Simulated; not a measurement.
Species: Zr I. Configuration: [Kr] 4d2 5s2 (the NIST ground configuration). All-electron calculation, Dirac Kohn-Sham, PBE, spin-unpolarised, spherical densities, point nucleus; open shells fill j = l - 1/2 first. Program: a radial shooting solver on a logarithmic mesh with Libxc functionals.

Unscreened Slater integrals over Kohn-Sham orbitals (eV). Large and small components are both included. Empty in this configuration: 4d5/2.

F0(4d3/2,4d3/2): 10.964
F2(4d3/2,4d3/2): 5.2382
F0(4d3/2,5s1/2): 7.7373
G2(4d3/2,5s1/2): 2.0649
F0(4d3/2,4p3/2): 13.327
F2(4d3/2,4p3/2): 6.0130
G1(4d3/2,4p3/2): 7.2098
G3(4d3/2,4p3/2): 4.3359
F0(4d3/2,4p1/2): 13.412
G1(4d3/2,4p1/2): 7.0892
F0(4d3/2,4d5/2): 10.896
F2(4d3/2,4d5/2): 5.2019
G2(4d3/2,4d5/2): 5.2008
G4(4d3/2,4d5/2): 3.3114
F0(5s1/2,5s1/2): 6.5822
F0(5s1/2,4p3/2): 8.3507
G1(5s1/2,4p3/2): 0.54478
F0(5s1/2,4p1/2): 8.3685
G1(5s1/2,4p1/2): 0.51730
F0(5s1/2,4d5/2): 7.7152
G2(5s1/2,4d5/2): 2.1012
F0(4p3/2,4p3/2): 17.782
F2(4p3/2,4p3/2): 9.3341
F0(4p3/2,4p1/2): 17.983
G2(4p3/2,4p1/2): 9.4262
F0(4p3/2,4d5/2): 13.212
F2(4p3/2,4d5/2): 5.9248
G1(4p3/2,4d5/2): 7.0725
G3(4p3/2,4d5/2): 4.2524
F0(4p1/2,4p1/2): 18.192
F0(4p1/2,4d5/2): 13.295
G3(4p1/2,4d5/2): 4.1782
F0(4d5/2,4d5/2): 10.829
F2(4d5/2,4d5/2): 5.1668
F4(4d5/2,4d5/2): 3.2887

Run time: the calculation behind this took 0.19 s on one thread of Arm Neoverse N1. The host was shared with other jobs, which can slow a run.
